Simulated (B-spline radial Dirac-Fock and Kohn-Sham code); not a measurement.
## What relativity does to the binding energies of Po⁵⁴⁺

System: the Po⁵⁴⁺ ion, configuration [Ar] 3d10 4s2.

Both columns are ΔSCF binding energies of the configuration average from a radial atomic solver: non-relativistic Hartree-Fock with a point nucleus, and Dirac-Fock with a finite nucleus and the Coulomb interaction alone, averaged over the two j levels with weights 2j+1.

```
shell  Hartree-Fock (eV)  Dirac-Fock (eV)  shift (eV)  shift (%)
   1s            86692.9          96779.8   +10086.92     +11.64
   2s            17309.8          20087.6    +2777.78     +16.05
   2p            16782.7          17757.9     +975.24      +5.81
   3s             6328.3           7087.4     +759.11     +12.00
   3p             6082.1           6394.7     +312.53      +5.14
   3d             5646.0           5659.0      +13.01      +0.23
   4s             3177.9           3455.4     +277.55      +8.73
```

Relativity binds 1s, 2s, 2p, 3s, 3p, 3d, 4s more strongly, among those listed most of all 2s in relative terms.

Values without a named source are computed, but for edge energies of neutral atoms, which are taken from tables.
